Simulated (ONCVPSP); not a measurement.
**Building the ONCV potential for neptunium (Np) (PBE, scalar-relativistic).**

```json
{"Element": "Np", "Generator": "ONCVPSP 4.0.1", "Type": "optimised norm-conserving Vanderbilt (ONCV)", "Functional": "PBE", "Relativity": "scalar-relativistic", "Frozen core": "[Xe] 4f14 5d10", "Valence charge": "15", "Reference configuration": "5f4 6s2 6p6 6d1 7s2", "Partial waves": "6s+7s: rc 2.75 bohr, ncon 4, nbas 7, qcut 5.5 1/bohr, 2 projectors; 6p: rc 2.10 bohr, ncon 4, nbas 7, qcut 4.6 1/bohr, 2 projectors, debl 3.9 Ha; 6d: rc 3.95 bohr, ncon 5, nbas 9, qcut 4.4 1/bohr, 3 projectors, debl 3.9 Ha; 5f: rc 1.95 bohr, ncon 5, nbas 10, qcut 8.2 1/bohr, 2 projectors, debl 3 Ha", "Local potential": "polynomial inside 1.55 bohr (lpopt 5, dvloc0 -1 Ha)", "Core correction": "Teter function fitted to the true core (icmod 2), fcfact 0.6"}
```

(1) Estimate the cutoffs (Ha) at which the residual kinetic energy of the hardest occupied pseudo-wave falls to 1 and 0.1 mHa per electron.

(2) Does the potential have ghost states?

(3) Which valence shell sets the plane-wave cutoff?

Answers

(1) 30 Ha and 36 Ha.

(2) Ghosts flagged at negative energy: s at -20.9 eV; GHOST(+) flagged for p at 126.3 eV, d at 303.2 eV. A true bound ghost makes a file unfit for plane-wave use.

(3) 5f: 30 Ha for 1 mHa per electron, against 11 Ha for 6p.

Its largest configuration-test error is -66 meV (5f4 6s2 6p6 6d1 7s0). 1 of 4 tests not solved or not reliable.

The ONCVPSP run behind this took 7.3 s (wall time) on one thread (processor not recorded).
